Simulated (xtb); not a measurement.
xtb input:

```bash
xtb mol.xyz --gfn 1 --sp --chrg 0 --uhf 0
```
mol.xyz:
```
16

C      2.65482464     0.60617953    -0.46869820
C      1.45565457    -0.21464940    -0.00400056
C      0.13425509     0.50211657    -0.24165901
C     -1.09223806    -0.27319619     0.20229246
O     -1.01330587    -1.37383477     0.69692754
C     -2.42672820     0.40880534    -0.00796481
H      2.71042546     1.56197940     0.05852821
H      2.59713841     0.82325721    -1.53835334
H      3.59033933     0.07405965    -0.28890987
H      1.43588541    -1.17777545    -0.51803410
H      1.54791934    -0.44862058     1.05858876
H      0.00795939     0.74407910    -1.30409680
H      0.11909622     1.47198759     0.27046283
H     -2.56761132     0.64777003    -1.06495225
H     -2.45658009     1.35495021     0.53820845
H     -3.23273324    -0.23654398     0.33331869
```

What final total energy does it print?

-20.66940 Eh (GFN1-xTB).
